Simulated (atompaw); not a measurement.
## Before and after: PAW (atompaw) potential for Fr (Z = 87)

```
Element                 : francium
Generator               : atompaw 4.2.0.5
Type                    : PAW
Functional              : LDA (PW92)
Relativity              : scalar-relativistic
Frozen core             : [Xe] 4f14 5d10
Valence charge          : 9
Reference configuration : 6s2 6p6 6d0 7s0.5 7p0.5
Partial waves           : 6s (bound): rc 3.00 bohr; 7s (bound): rc 3.00 bohr; 6p (bound): rc 2.65 bohr; 7p (bound): rc 3.00 bohr; 6d (bound, empty): rc 3.00 bohr; 6d channel at 0.45 Ry: rc 3.00 bohr
Local potential         : bessel scheme, radius 2.25 bohr
Core correction         : smooth core density matched at 2.20 bohr
Augmentation charge     : sinc compensation charge, radius 2.75 bohr; PAW radius 3.00 bohr; waves and projectors: custom rrkj gramschmidtortho
```

All-electron outer shells of the reference configuration (LDA (PW92), scalar-relativistic, ld1.x):

```
shell  level (eV)  outermost node (bohr)  outermost maximum (bohr)
   5p     -144.34                   0.44                      0.79
   5d      -58.48                   0.47                      0.91
   6s      -29.47                   0.88                      1.58
   6p      -13.09                   1.01                      1.93
   7s       -2.75                   2.11                      4.41
   7p       -1.03                   2.78                      6.92
   6d       -0.75                   1.29                      3.89
```

Change: local potential bessel scheme, radius 2.92 bohr.

Cutoffs: the cutoffs (Ry, on a coarse ladder) from which the occupation-weighted sum of valence levels, in a spherical-Bessel basis at the reference potential, stays within 10 and 1 mRy of its value at 400 Ry; they do not see the model core or the augmentation charge, which bear on the density cutoff.

**Question.** What does the change do?

**Answer.** The potential gets neither clearly harder nor softer (10 Ry and 15 Ry → 10 Ry and 15 Ry); the range in which the s phases agree narrows (upper end 4.0 → 1.0); neither file shows a bound ghost.

```tsv
quantity	base	changed
cutoff, loose	10 Ry	10 Ry
cutoff, tight	15 Ry	15 Ry
bound ghosts	none	none
s: phases at 3.00 bohr within 0.05 rad from the reference energy up to (Ry; the scan ends near 5)	4.0	1.0
p: phases at 3.00 bohr within 0.05 rad from the reference energy up to (Ry; the scan ends near 5)	1.6	2.0
d: phases at 3.00 bohr within 0.05 rad from the reference energy up to (Ry; the scan ends near 5)	3.6	4.1
lowest overlap eigenvalue by channel	s 0.07, p 0.07, d 0.85	s 0.09, p 0.30, d 0.79
```

 The cutoffs see the waves, projectors and local potential, not the compensation charge or the core.

Run times: two timed runs behind this needed 14 s of wall time each, on one thread (processor not recorded).
